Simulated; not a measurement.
The same group exchange along the group O, S, Se, Te.

Isolated molecules relaxed with PBE0-D4/def2-TZVP; ΔE leaves out vibrations. CCSD(T)/CBS adds triple-zeta CCSD(T) − MP2 to the extrapolated MP2 energy (def2 sets, frozen cores). This one scheme is used for every species. Functionals use def2-TZVPP. Elements past krypton have def2 core potentials. For Se, Te outer-core shells are correlated without core-valence functions, which leaves a few kJ/mol of doubt a bond. Scalar relativity is left out up to krypton. One conformer a species, not always the lowest.

```tsv
reaction	B97M-V (kcal/mol)	CCSD(T)/def2-SVP (kcal/mol)	LDA (SPW92) (kcal/mol)	RPA@PBE/def2-TZVPP (kcal/mol)	CCSD(T)/CBS(def2) (kcal/mol)
`BOC` + `CC[Si]C` → `CC[Si]CC` + `BO`	-7.1	-8.0	-7.8	-7.6	-8.8
`BSC` + `CC[Si]C` → `CC[Si]CC` + `BS`	2.9	-1.3	2.4	0.9	2.0
`B[Se]C` + `CC[Si]C` → `CC[Si]CC` + `B[SeH]`	3.8	-0.4	2.6	3.2	3.4
`B[Te]C` + `CC[Si]C` → `CC[Si]CC` + `B[TeH]`	5.4	1.2	4.1	5.0	6.5
```

Largest T1 diagnostic: 0.015, for `B[TeH]`.

Wall times of runs on species here: PBE0-D4/def2-TZVP vibrational analysis (10 runs), 8 s to 4.3 min each. They ran on 2 to 4 threads of various AMD EPYC, Arm Neoverse and Intel Xeon processors (where recorded). Some shared hosts; development build.
